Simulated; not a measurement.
Results of a calculation; reference values are marked as such.
All-electron atom: Am4+ in [Hg] 5f5 6p5 6d1 (not the ground configuration).

Code: a radial shooting solver on a logarithmic mesh with Libxc functionals. Model: scalar-relativistic Kohn-Sham, exchange-only r2SCAN, spin-polarised, spherical densities, finite nucleus; open shells are filled with parallel spins first (spin-orbit coupling, left out, can overturn this in heavy ions); meta-GGA in the generalised Kohn-Sham scheme; Fermi nuclear charge, rms radius 5.9048 fm.

Energy parts (hartree):
part                   energy
total             -30360.1967
kinetic            36160.2940
electron-nucleus  -77121.7868
Hartree            11094.4537
exchange            -493.1576

Orbitals (lengths in bohr, moments of r in powers of bohr; <r^-3> diverges for s and p1/2; r(90%) holds 90 % of the orbital's charge):
orbital	occ.	eigenvalue (hartree)	<r^4>	<1/r>	r(90%)	<r^-3>
1s up	1	-4615.216	1.651e-07	130.0	0.0242	-
1s down	1	-4615.213	1.651e-07	130.0	0.0242	-
2s up	1	-876.4926	0.00002223	30.69	0.0854	-
2s down	1	-876.4908	0.00002223	30.69	0.0854	-
2p up	3	-720.4110	0.00002091	25.17	0.0840	54530
2p down	3	-720.4082	0.00002091	25.17	0.0840	54530
3s up	1	-225.4651	0.0007810	11.29	0.207	-
3s down	1	-225.4307	0.0007808	11.29	0.207	-
3p up	3	-182.3169	0.0009554	9.747	0.218	13420
3p down	3	-182.2806	0.0009551	9.748	0.218	13430
3d up	5	-146.5186	0.0007426	8.997	0.206	1443
3d down	5	-146.4900	0.0007424	8.998	0.206	1443
4s up	1	-60.12039	0.01548	4.933	0.434	-
4s down	1	-60.10100	0.01549	4.930	0.434	-
4p up	3	-45.98520	0.02180	4.312	0.474	3594
4p down	3	-45.97150	0.02179	4.310	0.474	3591
4d up	5	-32.29531	0.02722	3.891	0.503	355.0
4d down	5	-32.27831	0.02718	3.890	0.502	354.7
4f up	7	-18.05139	0.02990	3.547	0.515	80.23
4f down	7	-18.01910	0.02975	3.547	0.515	80.21
5s up	1	-14.90958	0.2730	2.231	0.886	-
5s down	1	-14.79551	0.2691	2.242	0.883	-
5p up	3	-10.50019	0.4484	1.923	1.00	866.2
5p down	3	-10.34799	0.4407	1.934	1.00	878.9
5d up	5	-5.93732	0.8782	1.613	1.19	71.73
5d down	5	-5.74932	0.8624	1.625	1.19	73.09
5f up	5	-1.74606	4.810	1.116	1.82	8.719
5f down	0	-1.52794	5.124	1.118	1.84	8.835
6s up	1	-3.54261	5.809	0.9812	1.91	-
6s down	1	-3.33046	6.071	0.9722	1.93	-
6p up	3	-2.40147	12.05	0.8018	2.29	160.3
6p down	2	-2.21321	12.86	0.7886	2.33	153.4
6d up	1	-1.28763	41.86	0.5871	3.15	9.568
6d down	0	-1.12759	49.25	0.5700	3.28	8.877

The highest occupied level is 6d up at -35.038 eV. The configuration is held as typed, so some empty levels lie below it. The density falls to 0.001 e/bohr^3 at r = 3.52 bohr. Spin moment in Bohr magnetons: 7. Summed over all electrons, <r^2> = 48.58 bohr^2, which gives a Langevin (diamagnetic) susceptibility term of -38.5 x 10^-6 cm^3/mol.

The run behind this took 0.22 s of wall time on one thread (processor not recorded).
